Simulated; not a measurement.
Results of a calculation; reference values are marked as such.
Task: Species: At2+. Configuration: [Hg] 6p3 (the NIST ground configuration). Level of theory: scalar-relativistic Kohn-Sham, r2SCAN, spin-polarised, spherical densities, finite nucleus; open shells are filled with parallel spins first (spin-orbit coupling, left out, can overturn this in heavy ions); meta-GGA in the generalised Kohn-Sham scheme; Fermi nuclear charge, rms radius 5.5391 fm (a radial shooting solver on a logarithmic mesh with Libxc functionals). Some entries of the table are withheld. Estimate them.

orbital,occ.,eigenvalue (hartree),<r^2> (bohr^2),<1/r> (bohr^-1)
1s up,1,-3527.614,0.0003253,107.2
1s down,1,-3527.610,0.0003253,107.2
2s up,1,-641.2991,0.004910,25.23
2s down,1,-641.2987,0.004909,25.23
2p up,3,-545.5961,0.004237,21.86
2p down,3,-545.5941,0.004237,21.86
3s up,1,-157.4736,0.03146,9.353
3s down,1,-157.4724,0.03146,9.353
3p up,3,-130.2109,0.03291,8.382
3p down,3,-130.2093,0.03291,8.381
3d up,5,-103.5770,0.02733,7.832
3d down,5,-103.5753,0.02733,7.832
4s up,1,-37.90783,0.1487,4.038
4s down,1,-37.90443,0.1487,4.038
4p up,3,-28.94302,0.1710,3.615
4p down,3,-28.93960,0.1709,3.615
4d up,5,-18.89768,0.1902,3.256
4d down,5,-18.89374,0.1901,3.256
4f up,7,-7.92857,0.2073,2.881
4f down,7,-7.92405,0.2071,2.882
5s up,1,-7.67911,0.6995,1.734
5s down,1,-7.66865,0.7007,1.732
5p up,3,-5.09592,0.9031,1.495
5p down,3,-5.08923,0.9026,1.494
5d up,5,-2.19410,(1),1.170
5d down,5,-2.17951,(2),1.179
6s up,1,-1.43043,4.076,0.6745
6s down,1,-1.31993,3.892,0.6971
6p up,3,(3),6.105,0.5413
6p down,0,(4),5.983,0.5516

Result: 
(1) 5d up <r^2> (bohr^2): 1.448
(2) 5d down <r^2> (bohr^2): 1.413
(3) 6p up eigenvalue (hartree): -0.90117
(4) 6p down eigenvalue (hartree): -0.76465

The run behind this took 0.27 s of wall time on one thread (processor not recorded).
